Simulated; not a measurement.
Species: neutral neodymium. Configuration: [Kr] 4d10 4f4 5s2 5p5 6s2 5d1 (not the ground configuration).

Method: scalar-relativistic Kohn-Sham, PBE, spin-polarised, spherical densities, finite nucleus; open shells are filled with parallel spins first (spin-orbit coupling, left out, can overturn this in heavy ions); Fermi nuclear charge, rms radius 4.9123 fm; computed with a radial shooting solver on a logarithmic mesh with Libxc functionals.

Energy parts (hartree):
| part | energy |
|---|---|
| total | -9622.8553 |
| kinetic | 10240.6695 |
| electron-nucleus | -23366.3276 |
| Hartree | 3724.9723 |
| exchange-correlation | -222.1695 |

Orbitals (lengths in bohr, moments of r in powers of bohr; <r^-3> diverges for s and p1/2):
[
 {"orbital": "1s up", "occ.": "1", "eigenvalue (hartree)": "-1594.933", "<r^-3>": "-", "<r^4>": "1.526e-06"},
 {"orbital": "1s down", "occ.": "1", "eigenvalue (hartree)": "-1594.931", "<r^-3>": "-", "<r^4>": "1.526e-06"},
 {"orbital": "2s up", "occ.": "1", "eigenvalue (hartree)": "-258.0414", "<r^-3>": "-", "<r^4>": "0.0002487"},
 {"orbital": "2s down", "occ.": "1", "eigenvalue (hartree)": "-258.0389", "<r^-3>": "-", "<r^4>": "0.0002487"},
 {"orbital": "2p up", "occ.": "3", "eigenvalue (hartree)": "-230.6974", "<r^-3>": "9016", "<r^4>": "0.0001832"},
 {"orbital": "2p down", "occ.": "3", "eigenvalue (hartree)": "-230.6945", "<r^-3>": "9017", "<r^4>": "0.0001832"},
 {"orbital": "3s up", "occ.": "1", "eigenvalue (hartree)": "-56.05694", "<r^-3>": "-", "<r^4>": "0.009933"},
 {"orbital": "3s down", "occ.": "1", "eigenvalue (hartree)": "-56.01530", "<r^-3>": "-", "<r^4>": "0.009912"},
 {"orbital": "3p up", "occ.": "3", "eigenvalue (hartree)": "-47.43145", "<r^-3>": "1835", "<r^4>": "0.01038"},
 {"orbital": "3p down", "occ.": "3", "eigenvalue (hartree)": "-47.38969", "<r^-3>": "1837", "<r^4>": "0.01035"},
 {"orbital": "3d up", "occ.": "5", "eigenvalue (hartree)": "-35.45801", "<r^-3>": "250.5", "<r^4>": "0.008495"},
 {"orbital": "3d down", "occ.": "5", "eigenvalue (hartree)": "-35.42493", "<r^-3>": "250.8", "<r^4>": "0.008461"},
 {"orbital": "4s up", "occ.": "1", "eigenvalue (hartree)": "-11.25706", "<r^-3>": "-", "<r^4>": "0.2525"},
 {"orbital": "4s down", "occ.": "1", "eigenvalue (hartree)": "-11.14414", "<r^-3>": "-", "<r^4>": "0.2519"},
 {"orbital": "4p up", "occ.": "3", "eigenvalue (hartree)": "-8.43329", "<r^-3>": "398.6", "<r^4>": "0.3320"},
 {"orbital": "4p down", "occ.": "3", "eigenvalue (hartree)": "-8.31952", "<r^-3>": "398.7", "<r^4>": "0.3310"},
 {"orbital": "4d up", "occ.": "5", "eigenvalue (hartree)": "-4.41883", "<r^-3>": "44.79", "<r^4>": "0.5514"},
 {"orbital": "4d down", "occ.": "5", "eigenvalue (hartree)": "-4.30272", "<r^-3>": "44.84", "<r^4>": "0.5496"},
 {"orbital": "4f up", "occ.": "4", "eigenvalue (hartree)": "-0.18943", "<r^-3>": "5.018", "<r^4>": "7.507"},
 {"orbital": "4f down", "occ.": "0", "eigenvalue (hartree)": "-0.07454", "<r^-3>": "4.893", "<r^4>": "13.85"},
 {"orbital": "5s up", "occ.": "1", "eigenvalue (hartree)": "-1.60576", "<r^-3>": "-", "<r^4>": "8.442"},
 {"orbital": "5s down", "occ.": "1", "eigenvalue (hartree)": "-1.49362", "<r^-3>": "-", "<r^4>": "8.805"},
 {"orbital": "5p up", "occ.": "3", "eigenvalue (hartree)": "-0.91639", "<r^-3>": "55.87", "<r^4>": "16.48"},
 {"orbital": "5p down", "occ.": "2", "eigenvalue (hartree)": "-0.81659", "<r^-3>": "53.58", "<r^4>": "18.03"},
 {"orbital": "5d up", "occ.": "1", "eigenvalue (hartree)": "-0.12400", "<r^-3>": "2.658", "<r^4>": "189.0"},
 {"orbital": "5d down", "occ.": "0", "eigenvalue (hartree)": "-0.07173", "<r^-3>": "1.959", "<r^4>": "396.7"},
 {"orbital": "6s up", "occ.": "1", "eigenvalue (hartree)": "-0.15076", "<r^-3>": "-", "<r^4>": "593.5"},
 {"orbital": "6s down", "occ.": "1", "eigenvalue (hartree)": "-0.12890", "<r^-3>": "-", "<r^4>": "756.9"},
 {"orbital": "6p up", "occ.": "0", "eigenvalue (hartree)": "-0.05346", "<r^-3>": "3.810", "<r^4>": "2263"},
 {"orbital": "6p down", "occ.": "0", "eigenvalue (hartree)": "-0.04369", "<r^-3>": "3.083", "<r^4>": "3136"}
]

The highest occupied level is 5d up at -3.374 eV. Summed over all electrons, <r^2> = 89.49 bohr^2, which gives a Langevin (diamagnetic) susceptibility term of -70.9 x 10^-6 cm^3/mol. Spin moment in Bohr magnetons: 6. The density falls to 0.001 e/bohr^3 at r = 5.38 bohr.

The run behind this took 0.33 s on one thread (processor not recorded).
